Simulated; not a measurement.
System: fluoride with 1 H2O, sum formula H2OF, net charge -1, singlet state. It need not be the lowest isomer of its formula. SMILES: O.[F-]
Structure (B3LYP-D3(BJ)/def2-TZVP minimum search):
```xyz
4

F     -0.2200    -1.0766     0.5531
O      0.1249     1.0498    -0.5670
H      1.0538     1.1886    -0.3606
H     -0.0725     0.1024    -0.0814
```
Charge -1, spin multiplicity 1.

Computed values are from the program. Cores are frozen in the correlated levels unless marked. Open shells are spin-unrestricted. Spin-orbit coupling is left out. No relativistic terms. Basis-set limits of correlation are two-point, X^-3; Hartree-Fock from the larger set. [CCSD(T)-MP2]/basis is that difference in the basis named.

Task: What is the T1 diagnostic at CCSD/aug-cc-pVQZ?

Result: 0.014.

Task: What is the total energy at CCSD(T)/CBS(aug-cc-pVTZ,aug-cc-pVQZ)?

Result: -176.2112 Eh.

Task: What is the vertical triplet-singlet gap at CCSD(T)/CBS(def2-TZVPPD,def2-QZVPPD)?

Result: 5.79 eV.

Task: What is the vertical ionisation energy (to the doublet) at RI-MP2/CBS(aug-cc-pVTZ,aug-cc-pVQZ)+[CCSD(T)-MP2]/aug-cc-pVTZ?

Result: 5.06 eV.
